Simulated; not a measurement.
Am LXXIX, configuration [Ne] 3s2 3p5. All-electron calculation, non-relativistic Kohn-Sham, TPSS, spin-polarised, spherical densities, point nucleus; open shells are filled with parallel spins first (spin-orbit coupling, left out, can overturn this in heavy ions); meta-GGA in the generalised Kohn-Sham scheme; relativity is left out, which matters for an element this heavy. Program: a radial shooting solver on a logarithmic mesh with Libxc functionals.

Unscreened Slater integrals over Kohn-Sham orbitals (hartree). They are taken over the spin-up orbitals.

integral,value
"F0(3p,3p)",6.2014
"F2(3p,3p)",3.1197
"F0(3p,3s)",5.9895
"G1(3p,3s)",3.7743
"F0(3p,2p)",8.1494
"F2(3p,2p)",2.1590
"G0(3p,2p)",0.83746
"G2(3p,2p)",0.94155
"F0(3s,3s)",5.8207
"F0(3s,2p)",7.6183
"G1(3s,2p)",0.80550
"F0(2p,2p)",16.392
"F2(2p,2p)",7.8853

Derived for the open shells (J is the average intra-shell exchange parameter used in DFT+U). 3p: J = F2/5 = 0.6239 hartree.

The run behind this took 0.08 s (wall time) on one thread (processor not recorded).
